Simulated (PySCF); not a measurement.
CF$_{2}$ (SMILES F[C]F), triplet, at a GFN2-xTB geometry. Base run: MP2/3-21G in PySCF.

Input for PySCF:
```python
from pyscf import gto, scf, mp

mol = gto.Mole()
mol.atom = '''
    F    -1.125815   -0.208273    0.036278
    C    -0.016225    0.506140    0.034832
    F     1.136632   -0.129154   -0.059499
'''
mol.basis = '3-21g'
mol.charge = 0
mol.spin = 2
mol.verbose = 4
mol.build()

mf = scf.UHF(mol)
mf.kernel()

pt = mp.MP2(mf)
pt.kernel()
print('E(MP2) = %.10f' % pt.e_tot)
mf.analyze()
```

Variants of this job, named by their change:

```json
[
 {"change": "base", "ΔE vs base (eV)": "0.00", "SCF-reference <S^2>": "2.006", "SCF cycles": "10", "SCF-reference dipole (D)": "1.13"},
 {"change": "charge = 1; multiplicity = 4", "ΔE vs base (eV)": "15.79", "SCF-reference <S^2>": "3.791", "SCF cycles": "13", "SCF-reference dipole (D)": "-"},
 {"change": "charge = 1; multiplicity = 2", "ΔE vs base (eV)": "8.93", "SCF-reference <S^2>": "0.759", "SCF cycles": "12", "SCF-reference dipole (D)": "-"},
 {"change": "charge = 0; multiplicity = 5", "ΔE vs base (eV)": "13.95", "SCF-reference <S^2>": "6.015", "SCF cycles": "17", "SCF-reference dipole (D)": "0.77"},
 {"change": "charge = 0; multiplicity = 1", "ΔE vs base (eV)": "-1.64", "SCF-reference <S^2>": "0.000", "SCF cycles": "9", "SCF-reference dipole (D)": "0.66"},
 {"change": "charge = -1; multiplicity = 2", "ΔE vs base (eV)": "0.68", "SCF-reference <S^2>": "0.759", "SCF cycles": "10", "SCF-reference dipole (D)": "-"},
 {"change": "charge = 2; multiplicity = 3", "ΔE vs base (eV)": "35.16", "SCF-reference <S^2>": "2.059", "SCF cycles": "18", "SCF-reference dipole (D)": "-"},
 {"change": "charge = 0; multiplicity = 7", "ΔE vs base (eV)": "29.00", "SCF-reference <S^2>": "12.020", "SCF cycles": "14", "SCF-reference dipole (D)": "2.35"}
]
```

Open shells are given as the SCF converged; they aren't shown to be the lowest states, and a large step between rows can be another state.

All states are at the same geometry, so the differences are vertical. Another spin state of an ion may lie lower. Anions depend strongly on diffuse functions, and one that lies above the neutral species isn't bound at this level. A row whose <S^2> is well above S(S+1) is a mixture of spin states.
